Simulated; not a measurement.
Start from `C=C(C)F` and change one element to get `C=C(C)I`.

PBE0-D4/def2-TZVP geometries, multiplicity 1.

Elements past krypton have def2 core potentials.

```
                                        property  `C=C(C)F`
         HOMO–LUMO gap (ωB97M-V/def2-TZVPP) / eV      12.24
size of the dipole moment (B3LYP/def2-TZVPP) / D       1.56
           HOMO–LUMO gap (B3LYP/def2-TZVPP) / eV       7.35
             LUMO energy (B3LYP/def2-TZVPP) / eV       0.23
              LUMO energy (PBE0/def2-TZVPP) / eV       0.51
             HOMO–LUMO gap (PBE/def2-TZVPP) / eV       5.58
```

(1) Give the same properties after the change, and the shifts. (Best estimate.)

## Answers

(1) Computed: 
```
                                        property  `C=C(C)I`  shift
         HOMO–LUMO gap (ωB97M-V/def2-TZVPP) / eV      10.40  -1.84
size of the dipole moment (B3LYP/def2-TZVPP) / D       1.55  -0.01
           HOMO–LUMO gap (B3LYP/def2-TZVPP) / eV       5.85  -1.50
             LUMO energy (B3LYP/def2-TZVPP) / eV      -0.89  -1.12
              LUMO energy (PBE0/def2-TZVPP) / eV      -0.64  -1.15
             HOMO–LUMO gap (PBE/def2-TZVPP) / eV       4.33  -1.25
```

With PBE0 the HOMO rises by 0.37 eV and the LUMO falls by 1.15 eV, so the gap narrows by about 1.52 eV. PBE moves the HOMO by 0.21 eV and ωB97M-V by 0.52 eV. Dipoles are sizes alone; their direction can turn.

B3LYP here is the variant with VWN-RPA as its local correlation; programs differ in this.

Spin–orbit coupling is left out; it splits and shifts lone-pair levels of the heavy atoms by tenths of an eV.

Positive LUMOs are unbound, so they and the gaps depend on the basis.

Wall times of runs on species here (9 atoms): PBE0-D4/def2-TZVPP single point (2 runs), 1.4 to 2.2 s each; B97M-V/def2-TZVPP single point, 4.1 s; wB97M-V/def2-TZVPP single point (2 runs), 5.5 to 9 s each; PBE0-D4/def2-TZVP relaxation (2 runs), 11 to 18 s each; PBE0-D4/def2-TZVP vibrational analysis, 53 s. They ran on 4 threads of Arm Neoverse V1. The hosts were shared with other jobs. The program was a development build.
